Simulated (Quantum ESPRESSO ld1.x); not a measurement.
Ionisation ladder of polonium, from Po22+ to Po43+. Each ion is in the ground configuration listed by NIST, and IE = E(next ion) - E(this ion). Calculated with ld1.x of Quantum ESPRESSO 7.5: Dirac Kohn-Sham, BLYP, spin-unpolarised, spherical densities, point nucleus; open shells are shared between the two j in proportion to 2j + 1.

| species | configuration | E (hartree) | IE, Delta-SCF (eV) | <r> HOMO (bohr) | IE, NIST (eV) | kind | error (eV) |
|---|---|---|---|---|---|---|---|
| Po22+ | [Kr] 4d10 4f14 5s2 | -22059.68 | 659.76 | 0.738 | 670 | theory | -10.2 |
| Po23+ | [Kr] 4d10 4f14 5s1 | -22035.43 | 690.66 | 0.732 | 700 | theory | -9.3 |
| Po24+ | [Kr] 4d10 4f14 | -22010.05 | 785.67 | 0.409 | 740 | theory | +45.7 |
| Po25+ | [Kr] 4d10 4f13 | -21981.18 | 837.61 | 0.403 | 800 | theory | +37.6 |
| Po26+ | [Kr] 4d10 4f12 | -21950.40 | 890.73 | 0.398 | 870 | theory | +20.7 |
| Po27+ | [Kr] 4d10 4f11 | -21917.66 | 945.02 | 0.392 | 930 | theory | +15.0 |
| Po28+ | [Kr] 4d10 4f10 | -21882.93 | 1000.5 | 0.387 | 990 | theory | +10.5 |
| Po29+ | [Kr] 4d10 4f9 | -21846.17 | 1057.0 | 0.382 | 1060 | theory | -3.0 |
| Po30+ | [Kr] 4d10 4f8 | -21807.32 | 1114.7 | 0.377 | 1120 | theory | -5.3 |
| Po31+ | [Kr] 4d10 4f7 | -21766.36 | 1173.5 | 0.372 | 1180 | theory | -6.5 |
| Po32+ | [Kr] 4d10 4f6 | -21723.23 | 1233.4 | 0.368 | 1250 | theory | -16.6 |
| Po33+ | [Kr] 4d10 4f5 | -21677.91 | 1294.3 | 0.364 | 1320 | theory | -25.7 |
| Po34+ | [Kr] 4d10 4f4 | -21630.34 | 1356.3 | 0.359 | 1380 | theory | -23.7 |
| Po35+ | [Kr] 4d10 4f3 | -21580.50 | 1419.4 | 0.355 | 1440 | theory | -20.6 |
| Po36+ | [Kr] 4d10 4f2 | -21528.34 | 1483.5 | 0.351 | 1510 | theory | -26.5 |
| Po37+ | [Kr] 4d10 4f1 | -21473.82 | 1548.7 | 0.348 | 1570 | theory | -21.3 |
| Po38+ | [Kr] 4d10 | -21416.90 | 1879.1 | 0.369 | 1865 | theory | +14.1 |
| Po39+ | [Kr] 4d9 | -21347.85 | 1941.4 | 0.366 | 1923 | theory | +18.4 |
| Po40+ | [Kr] 4d8 | -21276.50 | 2004.3 | 0.364 | 1986 | theory | +18.3 |
| Po41+ | [Kr] 4d7 | -21202.84 | 2067.8 | 0.361 | 2052 | theory | +15.8 |
| Po42+ | [Kr] 4d6 | -21126.85 | 2131.9 | 0.359 | 2115 | theory | +16.9 |
| Po43+ | [Kr] 4d5 | -21048.51 | 2196.6 | 0.356 | 2177 | theory | +19.6 |

Reference values: NIST Atomic Spectra Database (exp. = measured, semi-emp. = semi-empirical, theory = theoretical value adopted there). The ionisation energy per charge of the ion left behind rises most, in proportion, at Po38+ ([Kr] 4d10), from 40.754 to 48.183 eV. Spin polarisation and multiplet splitting are left out, so open shells lie too high by an amount that depends on their filling. Sharing an open shell by 2j + 1 raises it above the true ground level by a part of the spin-orbit splitting, which enters the differences from NIST.

Beside tabulated values, note that spin-unpolarised runs miss the spin-polarisation part of the exchange energy of open shells.

Run times: 23 timed runs behind this took 1 to 2 s of wall time each (median 1.4 s), on one thread (processor not recorded).
